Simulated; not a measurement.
Values are calculated unless marked as measured or tabulated.
Species: Th47+. Configuration: [Kr] 4d7 (the NIST ground configuration).

Level of theory: non-relativistic Kohn-Sham, LDA (Slater exchange, Perdew-Wang correlation), spin-unpolarised, spherical densities, point nucleus; relativity is left out, which matters for an element this heavy (a radial shooting solver on a logarithmic mesh with Libxc functionals).

Energy parts (hartree):
| part | energy |
|---|---|
| total | -22861.1314 |
| kinetic | 22856.9749 |
| electron-nucleus | -50427.0936 |
| Hartree | 5025.9722 |
| exchange-correlation | -316.9849 |

Orbitals (lengths in bohr, moments of r in powers of bohr):
orbital  occ.  eigenvalue (hartree)       <r^4>
1s          2             -3606.148   3.589e-07
2s          2             -690.1027  0.00005625
2p          6             -670.0027  0.00003490
3s          2             -231.3717    0.001723
3p          6             -221.8492    0.001490
3d         10             -204.2002   0.0009452
4s          2             -106.8287     0.02423
4p          6             -102.4774     0.02372
4d          7             -94.65070     0.02162
5s          0             -61.31975      0.1926
5p          0             -59.18815      0.1976

The highest occupied level is 4d at -2575.6 eV. The density falls to 0.001 e/bohr^3 at r = 0.92 bohr. The electron density at the nucleus is 5.253e+05 e/bohr^3. Virial ratio -V/T = 2.00018.

Timing: the run behind this needed 0.08 s of wall time on one thread (processor not recorded).
